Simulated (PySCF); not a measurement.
Core binding energy against partial charge

Species: C₄H₉FGe.
SMILES with atom numbers: `[F:1][C@@H:2]1[CH2:3][CH2:4][CH2:5][GeH2:6]1`

Structure used (PBE0-D3(BJ)/def2-SVP), in Å, numbered top down from 1:
```
atom  x, y, z in Å
F1    -1.1630    1.4153    1.2551
C2    -0.5255    1.2229    0.0353
C3    -0.9374   -0.1235   -0.5358
C4    -0.2309   -1.2418    0.2368
C5     1.2824   -0.9880    0.2394
Ge6    1.4231    0.9762    0.3725
H7    -0.7977    2.0603   -0.6264
H8    -0.6379   -0.1542   -1.5991
H9    -2.0348   -0.2282   -0.5046
H10   -0.6100   -1.2334    1.2724
H11   -0.4807   -2.2307   -0.1805
H12    1.8012   -1.5152    1.0524
H13    1.7405   -1.3114   -0.7092
H14    2.3144    1.5982   -0.7212
H15    1.8335    1.5028    1.7567
```

Binding energies: PySCF 2.14.0, delta-SCF UKS SCAN, pcX-2 on the ionised atom, pcseg-1 elsewhere, spin-free X2C. Charges: PBE0/pcSseg-1 ground-state density, for the ionised atom.

```tsv
atom	environment	C 1s (eV)	Mulliken (e)	IAO (e)	Hirshfeld (e)	ESP (e)
C5	sp3 carbon bound to germanium	290.16	-0.474	-0.501	-0.150	-0.181
C4	ring CH2 carbon	290.65	-0.220	-0.253	-0.072	-0.027
C3	ring CH2 carbon	290.74	-0.225	-0.270	-0.082	-0.084
C2	sp3 C–F carbon	292.14	-0.055	-0.048	-0.017	+0.099
```

Question: Give the correlation coefficient and slope of binding energy on charge for each scheme.

Answer: ESP: r = 0.94, slope 6.9 eV per e; IAO: r = 0.93, slope 4.3 eV per e; Hirshfeld: r = 0.92, slope 14.3 eV per e; Mulliken: r = 0.90, slope 4.4 eV per e. On 4 points no scheme stands out.

Question: The point-charge model writes a binding energy as kq + V + constant, with V the potential of the other atoms' charges at the site. What does it give with the Hirshfeld charges?

Answer: V = Σ 14.40 eV Å × q/r over all other atoms: +1.86 eV at C5, +0.41 eV at C4, +0.84 eV at C3, +0.06 eV at C2. Fitting binding energy − V to q gives k = 28.1 eV per e and leaves an rms residual of 0.15 eV, against 0.29 eV for the fit on q alone. The model has no term for differences in relaxation between sites.

Geometry: PBE0-D3(BJ)/def2-SVP, one conformer, isolated molecule.

Timing: of two timed runs behind this (inputs of 15 atoms), the shorter took 28 s of wall time and the longer 52 s, on one thread of Arm Neoverse V1. Of these: PBE0/pcSseg-1 NMR shielding, 28 s. The hosts were shared with other jobs.
